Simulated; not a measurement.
Basis sets compared for BeMe(CF3) (C₂H₃BeF₃). Total charge 0; singlet. Geometry PBE0-D4/def2-SVP. The program on 4 threads of Arm Neoverse V2 on a shared host; times are rough, and most runs start from earlier orbitals.

Cartesian coordinates in Å:
```
Be -0.068 0.014 0.007
C -1.601 0.606 0.261
H -2.311 -0.187 0.555
H -2.016 1.087 -0.642
H -1.622 1.365 1.064
C 1.543 -0.589 -0.253
F 2.086 -1.122 0.863
F 2.392 0.381 -0.659
F 1.598 -1.556 -1.195
```

Binding counts from free atoms (Be singlet, C triplet, H doublet, F doublet) in the same basis, without a counterpoise term.

```csv
level,functions,energy (Eh),HOMO (eV),LUMO (eV),binding per atom (eV),wall time
PBE-D4/def2-SVP,94,-391.5770,-7.10,-1.43,4.07,0.55 s
PBE-D4/def2-TZVP,192,-392.0490,-7.30,-1.50,4.00,1 s
r2SCAN-D4/def2-TZVP,192,-392.2832,-7.63,-1.11,3.89,2 s
PBE0-D4/def2-SVP,94,-391.5900,-8.83,-0.67,3.94,0.6 s
PBE0-D4/def2-TZVP,192,-392.0596,-8.88,-0.66,3.88,1.4 s
```

Estimate the rows for PBE-D4/def2-TZVPD, r2SCAN-D4/def2-TZVPD, PBE0-D4/def2-TZVPD.


```tsv
level	functions	energy (Eh)	HOMO (eV)	LUMO (eV)	binding per atom (eV)	wall time
PBE-D4/def2-TZVPD	243	-392.0527	-7.38	-1.58	4.00	1.6 s
r2SCAN-D4/def2-TZVPD	243	-392.2858	-7.67	-1.16	3.89	2.9 s
PBE0-D4/def2-TZVPD	243	-392.0625	-8.93	-0.75	3.88	2 s
```
